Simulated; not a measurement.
`[SiH3]C([SiH3])(Cl)Cl` → `Cl[C]Cl` + disilane  (formal loss of a carbene)

Calculated with an electronic-structure code (gas phase, PBE0-D4/def2-TZVP geometries, no zero-point term in ΔE). CCSD(T)/CBS is the MP2 limit (def2-TZVPP, def2-QZVPP) plus CCSD(T) − MP2 in def2-TZVPP, frozen cores. This one scheme is used for every species. Functionals use def2-TZVPP. B3LYP here is the variant with VWN-RPA as its local correlation; programs differ in this.

```json
{"level": "PBE-D4", "ΔE (kJ/mol)": "300.7", "difference from CCSD(T)/CBS": "-23.8"}
{"level": "r2SCAN-D4", "ΔE (kJ/mol)": "312.8", "difference from CCSD(T)/CBS": "-11.7"}
{"level": "PBE0-D4", "ΔE (kJ/mol)": "323.5", "difference from CCSD(T)/CBS": "-1.0"}
{"level": "B3LYP-D4", "ΔE (kJ/mol)": "310.9", "difference from CCSD(T)/CBS": "-13.6"}
{"level": "ωB97X-V", "ΔE (kJ/mol)": "325.9", "difference from CCSD(T)/CBS": "1.4"}
{"level": "ωB97M-V", "ΔE (kJ/mol)": "325.7", "difference from CCSD(T)/CBS": "1.2"}
{"level": "B2PLYP", "ΔE (kJ/mol)": "307.8", "difference from CCSD(T)/CBS": "-16.7"}
{"level": "r2SCAN", "ΔE (kJ/mol)": "308.6", "difference from CCSD(T)/CBS": "-15.9"}
{"level": "B3LYP", "ΔE (kJ/mol)": "283.0", "difference from CCSD(T)/CBS": "-41.5"}
{"level": "HF/def2-TZVPP", "ΔE (kJ/mol)": "286.3", "difference from CCSD(T)/CBS": "-38.2"}
{"level": "SCS-MP2/def2-TZVPP", "ΔE (kJ/mol)": "339.3", "difference from CCSD(T)/CBS": "14.8"}
{"level": "CCSD(T)/def2-TZVPP", "ΔE (kJ/mol)": "315.7", "difference from CCSD(T)/CBS": "-8.8"}
{"level": "HF/def2-QZVPP", "ΔE (kJ/mol)": "286.4", "difference from CCSD(T)/CBS": "-38.1"}
{"level": "MP2/def2-QZVPP", "ΔE (kJ/mol)": "361.5", "difference from CCSD(T)/CBS": "37.0"}
{"level": "MP2/CBS(def2)", "ΔE (kJ/mol)": "365.2", "difference from CCSD(T)/CBS": "40.7"}
{"level": "CCSD/CBS(def2)", "ΔE (kJ/mol)": "325.2", "difference from CCSD(T)/CBS": "0.7"}
{"level": "CCSD(T)/CBS", "ΔE (kJ/mol)": "324.5", "difference from CCSD(T)/CBS": "0"}
```

Largest T1 diagnostic among the species: 0.020, so the coupled-cluster value is less sure than usual.

From PBE to PBE0 (25 % exact exchange), in def2-TZVPP and without D4, ΔE moves by +25.0 kJ/mol. The D4 term adds +27.9 kJ/mol with B3LYP and +14.9 kJ/mol with PBE0; it sums over pairs of atoms, weighted by their polarisabilities, and B3LYP, whose exchange is more repulsive, gets the larger term. In def2-TZVPP, CCSD(T) changes the Hartree–Fock value by +29.5 kJ/mol (the triples alone add −0.6 kJ/mol) and MP2 changes it by +70.2 kJ/mol.

CCSD(T)/CBS has its own doubt, a few kJ/mol and more with outer-core shells, so smaller differences from it don't rank the levels.

Wall-clock times of runs on species here (3 to 11 atoms): PBE-D4/def2-TZVPP single point (3 runs), 0.85 to 3.4 s each on 2 to 4 threads; B3LYP-D4/def2-TZVPP single point (3 runs), 1.1 to 8 s each on 2 to 4 threads; B97M-V/def2-TZVPP single point (2 runs), 2.5 to 4.1 s each on 2 threads; PBE0-D4/def2-TZVP relaxation (3 runs), 6 to 35 s each on 2 to 4 threads; CCSD(T)/def2-QZVPP single point, 11 s on 2 threads; MP2/def2-QZVPP single point (2 runs), 8.5 to 32 s each on 2 to 4 threads. The processor was Arm Neoverse V1 (where recorded). Some hosts were shared, so the times are rough. The program was a development build.
